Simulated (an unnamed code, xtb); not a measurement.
**C6H7NOS: which of two isomers lies lower**

We compare X, `C=C1CC=C(C(N)=S)O1`, a singlet, with Y, `CC(=S)Nc1ccco1`, a singlet. Both are isolated molecules in the gas phase, relaxed with PBE-D3(BJ)/def2-SVP, each in the lowest conformer that the search found.

Quicker runs give these differences E(Y) − E(X): GFN2-xTB −18.1 kcal/mol; HF/STO-3G −12.8 kcal/mol (at GFN2-xTB geometries); r2SCAN-D4/def2-SVP −8.7 kcal/mol (at GFN2-xTB geometries).

Q: Estimate E(Y) − E(X) at the level CCSD(T)/def2-SVP + ΔMP2/def2-TZVPP.

A: Calculated at CCSD(T)/def2-SVP + ΔMP2/def2-TZVPP: E(Y) − E(X) = −5.0 kcal/mol, so structure Y lies lower.

Level by level:

```json
{"level": "GFN2-xTB", "geometry": "GFN2-xTB", "E(Y) − E(X) (kcal/mol)": "−18.1", "departure from the last row (kcal/mol)": "−13.1", "job, with rough time for the two": "optimisation"}
{"level": "HF/STO-3G", "geometry": "GFN2-xTB", "E(Y) − E(X) (kcal/mol)": "−12.8", "departure from the last row (kcal/mol)": "−7.8", "job, with rough time for the two": "single point, 0.54 s"}
{"level": "r2SCAN-D4/def2-SVP", "geometry": "GFN2-xTB", "E(Y) − E(X) (kcal/mol)": "−8.7", "departure from the last row (kcal/mol)": "−3.7", "job, with rough time for the two": "single point, 5.9 s"}
{"level": "PBE-D3(BJ)/def2-SVP", "geometry": "PBE-D3(BJ)/def2-SVP", "E(Y) − E(X) (kcal/mol)": "−9.2", "departure from the last row (kcal/mol)": "−4.2", "job, with rough time for the two": "optimisation, 24 s"}
{"level": "HF/def2-SVP", "geometry": "PBE-D3(BJ)/def2-SVP", "E(Y) − E(X) (kcal/mol)": "−3.8", "departure from the last row (kcal/mol)": "+1.1", "job, with rough time for the two": "part of the CCSD(T) run"}
{"level": "MP2/def2-SVP", "geometry": "PBE-D3(BJ)/def2-SVP", "E(Y) − E(X) (kcal/mol)": "−10.1", "departure from the last row (kcal/mol)": "−5.1", "job, with rough time for the two": "part of the CCSD(T) run"}
{"level": "CCSD(T)/def2-SVP", "geometry": "PBE-D3(BJ)/def2-SVP", "E(Y) − E(X) (kcal/mol)": "−6.2", "departure from the last row (kcal/mol)": "−1.2", "job, with rough time for the two": "single point"}
{"level": "CCSD(T)/def2-SVP + ΔMP2/def2-TZVPP", "geometry": "PBE-D3(BJ)/def2-SVP", "E(Y) − E(X) (kcal/mol)": "−5.0", "departure from the last row (kcal/mol)": "", "job, with rough time for the two": "single point, 3.3 min"}
```

As drawn, Y has 1 C–N, 3 C∷C, 2 C∷O, 1 C–H in place of 2 C=C, 2 C–C, 2 C–O, 1 N–H (∷ is an aromatic bond). Structure X has a 5-membered ring, Y a 5-membered ring (with an aromatic ring).

The levels shown agree on the order. The largest departure from CCSD(T)/def2-SVP + ΔMP2/def2-TZVPP is that of GFN2-xTB, 13.1 kcal/mol. The last row adds to CCSD(T) the change of the MP2 difference between the two basis sets, here +1.2 kcal/mol.

With thermal terms from frequencies at re-optimised GFN2-xTB minima (ideal gas, soft modes damped towards free rotors, one conformer each, 298.15 K, 1 atm): the zero-point term adds +1.2 kcal/mol; ΔH is −4.0 and ΔG −3.8 kcal/mol.

The correlated steps freeze 13 core orbitals. Run with the unnamed code, xtb 6.7.1; the last row on 4 threads of Arm Neoverse V1 on a shared host.

Wall time of the runs with 16 atoms in the input: unnamed code (10 runs), 0.26 to 81 s each. They ran on 4 threads of Arm Neoverse V1. Each time covers all that its run computed. The machines were shared, so the times are rough. The unnamed code was a development build.
